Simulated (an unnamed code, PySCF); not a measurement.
Molecule: CH4NO, charge 1, multiplicity 1. SMILES: C(=O)[NH3+]
Geometry from a B3LYP-D3(BJ)/def2-TZVP (unnamed code) optimisation:
```xyz
7

N     -1.1103     0.1667    -0.1510
C      0.4571     0.3259    -0.0454
O      1.0813    -0.6051     0.2679
H     -1.3527    -0.8011     0.0899
H     -1.5926     0.8042     0.4931
H      0.7656     1.3468    -0.2946
H     -1.4409     0.3691    -1.1016
```
Charge +1, spin multiplicity 1.

Quantity: vertical ionisation energy (to the doublet state of charge +2; each state is the SCF solution reached for its spin), in eV. Frozen core in correlated methods unless marked; unrestricted references for open shells; no spin-orbit coupling. Non-relativistic. CBS(X,Y): correlation extrapolated as X^-3; Hartree-Fock from the larger set.

```
level                                program  vertical ionisation energy (eV)
-----------------------------------  -------  -------------------------------
HF/aug-cc-pVDZ                       unnamed                            16.56
HF/aug-cc-pVTZ                       unnamed                            16.54
HF/aug-cc-pVQZ                       unnamed                            16.54
SVWN5/def2-TZVPD                     unnamed                            18.20
PBE/def2-TZVPD                       unnamed                            17.98
r2SCAN/def2-TZVPD                    unnamed                            17.92
B3LYP/def2-TZVPD                     unnamed                            18.08
PBE0/def2-TZVPD                      unnamed                            17.98
BHLYP/def2-TZVPD                     unnamed                            17.85
M06-2X/def2-TZVPD                      PySCF                            18.21
CAM-B3LYP/def2-TZVPD                 unnamed                            18.10
wB97X-V/def2-TZVPD                   unnamed                            18.03
B2PLYP/def2-TZVPD                    unnamed                            18.12
MP2/aug-cc-pVDZ                      unnamed                            18.41
RI-MP2/aug-cc-pVTZ                   unnamed                            18.58
RI-MP2/aug-cc-pVQZ                   unnamed                            18.66
RI-MP2/CBS(aug-cc-pVTZ,aug-cc-pVQZ)  unnamed                            18.71
SCS-MP2/aug-cc-pVDZ                  unnamed                            18.30
CCSD/aug-cc-pVDZ                     unnamed                            17.88
CCSD(T)/aug-cc-pVDZ                  unnamed                            17.95
```

For comparison, minus the highest occupied orbital energy (PySCF): 13.71 eV at BP86/def2-TZVPD, 16.12 eV at MN15/def2-TZVPD, 15.42 eV at PW6B95/def2-TZVPD.
